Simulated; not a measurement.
Polarisability of the bohrium ion Bh2+, [Rn] 5f14 6d4 7s1, at imaginary frequency. Method: non-relativistic Kohn-Sham, LDA (Slater exchange, Perdew-Wang correlation), spin-polarised, spherical densities, point nucleus; open shells are filled with parallel spins first (spin-orbit coupling, left out, can overturn this in heavy ions); relativity is left out, which matters for an element this heavy; computed with a radial shooting solver on a logarithmic mesh with Libxc functionals. Response by self-consistent Sternheimer equations with the Hartree and adiabatic LDA kernel.

| w (hartree) | alpha1(iw) (bohr^3) |
|---|---|
| 0.00266 | 32.96 |
| 0.0143 | 32.84 |
| 0.0360 | 32.18 |
| 0.0697 | 30.26 |
| 0.118 | 26.53 |
| 0.186 | 21.45 |
| 0.280 | 16.34 |
| 0.413 | 12.11 |
| 0.605 | 8.816 |
| 0.892 | 6.216 |
| 1.35 | 4.111 |
| 2.12 | 2.453 |
| 3.59 | 1.265 |
| 6.94 | 0.5123 |
| 17.5 | 0.1213 |

Static values: alpha1 = 32.96 bohr^3 (4.885 angstrom^3; uncoupled 53.96). C6 = 260.5, triple-dipole C9 = 5521 atomic units. One-pole (London) frequency 4 C6 / (3 alpha1^2) = 0.320 hartree, against 0.688 for minus the highest occupied eigenvalue. The dipole shielding factor is 0.981, as the force sum rule N/Z = 0.981 demands.

Timing: the calculation behind this took 1.8 s on one thread (processor not recorded).
